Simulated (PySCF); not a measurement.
C3H12AsGa, charge +1, doublet, at the geometry of the source list (a state made from the parent by changing its charge; the spin is typed, not shown lowest); DF-HF/6-31G run with PySCF.

Input for PySCF:
```python
from pyscf import gto, scf

mol = gto.M(
    atom='''
Ga   -0.54990000    0.39840000    0.51300000
C     0.12500000    2.23830000   -0.06980000
H     0.98540000    2.14620000   -0.74050000
H     0.44240000    2.84140000    0.78660000
H    -0.64780000    2.80210000   -0.60220000
C     0.22780000   -0.49340000    2.18020000
H     0.59520000    0.24510000    2.89970000
H     1.06950000   -1.14340000    1.91950000
H    -0.51690000   -1.11110000    2.69180000
C    -2.14280000   -0.44760000   -0.45040000
H    -2.88170000    0.30630000   -0.74000000
H    -2.65240000   -1.18480000    0.17830000
H    -1.82330000   -0.95790000   -1.36510000
As    1.53560000   -1.08990000   -1.39220000
H     2.21200000   -0.51120000   -2.59660000
H     1.19220000   -2.30060000   -2.20100000
H     2.82980000   -1.73790000   -1.01120000
''',
    basis='6-31g',
    charge=1,
    spin=1,
    verbose=4,
)

mf = scf.UHF(mol)
mf = mf.density_fit(auxbasis='def2-universal-jkfit')
mf.kernel()
```

Question: Write the output that PySCF gives for this input, abridged.

Answer: 
```
PySCF version 2.14.0

[INPUT] verbose = 4
[INPUT] num. atoms = 17
[INPUT] num. electrons = 93
[INPUT] charge = 1
[INPUT] spin (= nelec alpha-beta = 2S) = 1
[INPUT] symmetry False subgroup None
[INPUT] Mole.unit = angstrom
[INPUT] Symbol           X                Y                Z      unit          X                Y                Z       unit  Magmom
[INPUT]  1 Ga    -0.549900000000   0.398400000000   0.513000000000 AA   -1.039160395898   0.752866888027   0.969429501902 Bohr   0.0
[INPUT]  2 C      0.125000000000   2.238300000000  -0.069800000000 AA    0.236215765571   4.229773984614  -0.131902883495 Bohr   0.0
[INPUT]  3 H      0.985400000000   2.146200000000  -0.740500000000 AA    1.862136123146   4.055730208542  -1.399342195240 Bohr   0.0
[INPUT]  4 H      0.442400000000   2.841400000000   0.786600000000 AA    0.836014837508   5.369467810339   1.486458569583 Bohr   0.0
[INPUT]  5 H     -0.647800000000   2.802100000000  -0.602200000000 AA   -1.224164583493   5.295201573644  -1.137993072213 Bohr   0.0
[INPUT]  6 C      0.227800000000  -0.493400000000   2.180200000000 AA    0.430479611176  -0.932390869860   4.119980896777 Bohr   0.0
[INPUT]  7 H      0.595200000000   0.245100000000   2.899700000000 AA    1.124764989341   0.463171873131   5.479638843401 Bohr   0.0
[INPUT]  8 H      1.069500000000  -1.143400000000   1.919500000000 AA    2.021062090222  -2.160712850828   3.627329296103 Bohr   0.0
[INPUT]  9 H     -0.516900000000  -1.111100000000   2.691800000000 AA   -0.976799433788  -2.099674697004   5.086764782104 Bohr   0.0
[INPUT] 10 C     -2.142800000000  -0.447600000000  -0.450400000000 AA   -4.049305139718  -0.845841413355  -0.851132646504 Bohr   0.0
[INPUT] 11 H     -2.881700000000   0.306300000000  -0.740000000000 AA   -5.445623773159   0.578823111954  -1.398397332178 Bohr   0.0
[INPUT] 12 H     -2.652400000000  -1.184800000000   0.178300000000 AA   -5.012309572796  -2.238947512385   0.336938168010 Bohr   0.0
[INPUT] 13 H     -1.823300000000  -0.957900000000  -1.365100000000 AA   -3.445537642919  -1.810168654721  -2.579665132644 Bohr   0.0
[INPUT] 14 As     1.535600000000  -1.089900000000  -1.392200000000 AA    2.901863436882  -2.059612503163  -2.630876710619 Bohr   0.0
[INPUT] 15 H      2.212000000000  -0.511200000000  -2.596600000000 AA    4.180074187538  -0.966027994878  -4.906862855046 Bohr   0.0
[INPUT] 16 H      1.192200000000  -2.300600000000  -2.201000000000 AA    2.252931485706  -4.347503922174  -4.159287200168 Bohr   0.0
[INPUT] 17 H      2.829800000000  -1.737900000000  -1.011200000000 AA    5.347546987294  -3.284155031882  -1.910891057160 Bohr   0.0

nuclear repulsion = 608.763616515699
number of shells = 61
number of NR pGTOs = 294
number of NR cGTOs = 105
basis = 6-31g
ecp = {}

******** <class 'pyscf.df.df_jk.DFUHF'> ********
method = DFUHF
initial guess = minao
damping factor = 0
level_shift factor = 0
DIIS = <class 'pyscf.scf.diis.CDIIS'>
diis_start_cycle = 1
diis_space = 8
diis_damp = 0
SCF conv_tol = 1e-09
SCF conv_tol_grad = None
SCF max_cycles = 50
direct_scf = False
number electrons alpha = 47  beta = 46
Set gradient conv threshold to 3.16228e-05
******** <class 'pyscf.df.df.DF'> ********
auxbasis = def2-universal-jkfit
init E= -4275.81522943764

cycle= 1 E= -4276.89531143526  delta_E= -1.08  |g|= 0.267  |ddm|= 2.29
cycle= 2 E= -4276.95809580263  delta_E= -0.0628  |g|=  0.1  |ddm|= 0.495
cycle= 3 E= -4276.9663492434  delta_E= -0.00825  |g|= 0.039  |ddm|= 0.14
cycle= 4 E= -4276.96863351122  delta_E= -0.00228  |g|= 0.0147  |ddm|= 0.0889
cycle= 5 E= -4276.96923916786  delta_E= -0.000606  |g|= 0.00815  |ddm|= 0.046
cycle= 6 E= -4276.9694254122  delta_E= -0.000186  |g|= 0.00364  |ddm|= 0.0285
cycle= 7 E= -4276.96947156989  delta_E= -4.62e-05  |g|= 0.00171  |ddm|= 0.0159
cycle= 8 E= -4276.96947928413  delta_E= -7.71e-06  |g|= 0.000998  |ddm|= 0.00584
cycle= 9 E= -4276.9694824004  delta_E= -3.12e-06  |g|= 0.00047  |ddm|= 0.00443
cycle= 10 E= -4276.96948334595  delta_E= -9.46e-07  |g|= 0.000232  |ddm|= 0.00264
cycle= 11 E= -4276.96948363352  delta_E= -2.88e-07  |g|= 0.000172  |ddm|= 0.00121
cycle= 12 E= -4276.96948378441  delta_E= -1.51e-07  |g|= 0.00015  |ddm|= 0.000675
cycle= 13 E= -4276.96948395999  delta_E= -1.76e-07  |g|= 0.000147  |ddm|= 0.0008
cycle= 14 E= -4276.96948411299  delta_E= -1.53e-07  |g|= 0.000145  |ddm|= 0.000688
cycle= 15 E= -4276.96948429988  delta_E= -1.87e-07  |g|= 0.000146  |ddm|= 0.000832
cycle= 16 E= -4276.96948417941  delta_E= 1.2e-07  |g|= 0.000145  |ddm|= 0.000536
cycle= 17 E= -4276.96948404949  delta_E= 1.3e-07  |g|= 0.000145  |ddm|= 0.000578
cycle= 18 E= -4276.96948397533  delta_E= 7.42e-08  |g|= 0.000145  |ddm|= 0.000331
cycle= 19 E= -4276.96948262302  delta_E= 1.35e-06  |g|= 0.000145  |ddm|= 0.00609
cycle= 20 E= -4276.96948162874  delta_E= 9.94e-07  |g|= 0.000142  |ddm|= 0.00456
cycle= 21 E= -4276.96947897001  delta_E= 2.66e-06  |g|= 0.000143  |ddm|= 0.0125
cycle= 22 E= -4276.96947914526  delta_E= -1.75e-07  |g|= 0.000142  |ddm|= 0.000834
cycle= 23 E= -4276.9694791318  delta_E= 1.35e-08  |g|= 0.00014  |ddm|= 7.16e-05
cycle= 24 E= -4276.96947441436  delta_E= 4.72e-06  |g|= 0.000205  |ddm|= 0.0233
cycle= 25 E= -4276.96947448283  delta_E= -6.85e-08  |g|= 0.000214  |ddm|= 0.000399
cycle= 26 E= -4276.9694736537  delta_E= 8.29e-07  |g|= 0.000208  |ddm|= 0.00438
cycle= 27 E= -4276.96947333099  delta_E= 3.23e-07  |g|= 0.000144  |ddm|= 0.00198
cycle= 28 E= -4276.96946433461  delta_E= 9e-06  |g|= 0.000562  |ddm|= 0.0503
cycle= 29 E= -4276.96946687247  delta_E= -2.54e-06  |g|= 0.000687  |ddm|= 0.0177
cycle= 30 E= -4276.96946584455  delta_E= 1.03e-06  |g|= 0.000629  |ddm|= 0.00709
cycle= 31 E= -4276.96945859314  delta_E= 7.25e-06  |g|= 0.00117  |ddm|= 0.0403
cycle= 32 E= -4276.96946054819  delta_E= -1.96e-06  |g|= 0.000745  |ddm|= 0.00588
cycle= 33 E= -4276.96946308782  delta_E= -2.54e-06  |g|= 0.000506  |ddm|= 0.015
cycle= 34 E= -4276.96946254617  delta_E= 5.42e-07  |g|= 0.000597  |ddm|= 0.00277
cycle= 35 E= -4276.9694625914  delta_E= -4.52e-08  |g|= 0.00057  |ddm|= 9.6e-05
cycle= 36 E= -4276.96946879167  delta_E= -6.2e-06  |g|= 0.000142  |ddm|= 0.0367
cycle= 37 E= -4276.96946466951  delta_E= 4.12e-06  |g|= 0.000235  |ddm|= 0.0253
cycle= 38 E= -4276.96946148548  delta_E= 3.18e-06  |g|= 0.000367  |ddm|= 0.0214
cycle= 39 E= -4276.96945801224  delta_E= 3.47e-06  |g|= 0.000398  |ddm|= 0.0277
cycle= 40 E= -4276.9694572363  delta_E= 7.76e-07  |g|= 0.000545  |ddm|= 0.00502
cycle= 41 E= -4276.96945568838  delta_E= 1.55e-06  |g|= 0.000605  |ddm|= 0.0139
cycle= 42 E= -4276.96945632951  delta_E= -6.41e-07  |g|= 0.000534  |ddm|= 0.00513
cycle= 43 E= -4276.9694560187  delta_E= 3.11e-07  |g|= 0.000694  |ddm|= 0.000648
cycle= 44 E= -4276.96944859141  delta_E= 7.43e-06  |g|= 0.00159  |ddm|= 0.0538
cycle= 45 E= -4276.96945471362  delta_E= -6.12e-06  |g|= 0.000498  |ddm|= 0.036
cycle= 46 E= -4276.9694538705  delta_E= 8.43e-07  |g|= 0.000386  |ddm|= 0.012
cycle= 47 E= -4276.96945455029  delta_E= -6.8e-07  |g|= 0.000251  |ddm|= 0.0067
cycle= 48 E= -4276.96945532569  delta_E= -7.75e-07  |g|= 8.42e-05  |ddm|= 0.0079
cycle= 49 E= -4276.96945556574  delta_E= -2.4e-07  |g|= 7.66e-05  |ddm|= 0.0026
cycle= 50 E= -4276.96945525452  delta_E= 3.11e-07  |g|= 8.35e-05  |ddm|= 0.00338
SCF not converged.
SCF energy = -4276.96945525452 after 50 cycles  <S^2> = 0.77311414  2S+1 = 2.0229821
```

The run did not converge; its last values are not results.
